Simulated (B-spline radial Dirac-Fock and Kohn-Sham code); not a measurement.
## L3 emission of Cf⁴⁺

System: the Cf⁴⁺ ion in the configuration [Rn] 5f8, inside a Watson sphere of charge -4 and radius 2.7 Å (a model of the Madelung potential; inside it an electron's potential energy is raised by 21.3 eV).

The run's input, task.json:

```json
{"items": [{
  "Z": 98,
  "q": 4,
  "cfg": [[1, 0, 2], [2, 0, 2], [2, 1, 6], [3, 0, 2], [3, 1, 6], [3, 2, 10], [4, 0, 2], [4, 1, 6], [4, 2, 10], [4, 3, 14], [5, 0, 2], [5, 1, 6], [5, 2, 10], [5, 3, 8], [6, 0, 2], [6, 1, 6]],
  "A": 251,
  "rrms": 5.8435,
  "watson": [-4, 2.7],
  "do": ["binding", "quiet", "decay"],
  "holes": ["K", "L1", "L2", "L3", "M1", "M2", "M3", "M4", "M5", "N1", "N2", "N3", "N4", "N5", "N6", "N7"]
}]}
```

Run with: `python xray_run.py task.json out`

Level of theory: independent-particle rates on relativistic LDA orbitals of the hole state (multipoles up to L = 3, Coulomb Auger matrix elements, transition energies from Dirac-Fock); a radial atomic solver.

| line | multipole | energy (eV) | width (meV) | share (%) |
| --- | --- | --- | --- | --- |
| Lℓ | E1 | 13136.6 | 238 | 4.94 |
| L3-M2 | E2 | 13550.7 | 3.16 | 0.0656 |
| L3-M3 | E2 | 14778.9 | 2.90 | 0.0603 |
| Lα2 | E1 | 15419.0 | 363 | 7.55 |
| Lα1 | E1 | 15655.8 | 3180 | 66.2 |
| Lβ6 | E1 | 18084.2 | 61.6 | 1.28 |
| Lβ15 | E1 | 18909.3 | 74.5 | 1.55 |
| Lβ2 | E1 | 18969.1 | 689 | 14.3 |
| L3-N6 | E2 | 19367.1 | 1.23 | 0.0255 |
| L3-N7 | E2 | 19382.9 | 6.71 | 0.140 |
| Lβ7 | E1 | 19484.0 | 16.7 | 0.348 |
| L3-O4 | E1 | 19766.3 | 15.7 | 0.326 |
| Lβ5 | E1 | 19778.9 | 145 | 3.02 |
| L3-P1 | E1 | 19851.5 | 3.62 | 0.0753 |

The listed lines hold 99.9 % of the radiative rate. The radiative width is 4.81 eV in the length form and 4.88 eV in the velocity form; the two differ because the transition energies are not eigenvalue differences of the potential that gave the orbitals.

Values without a named source are computed, but for edge energies of neutral atoms, which are taken from tables.
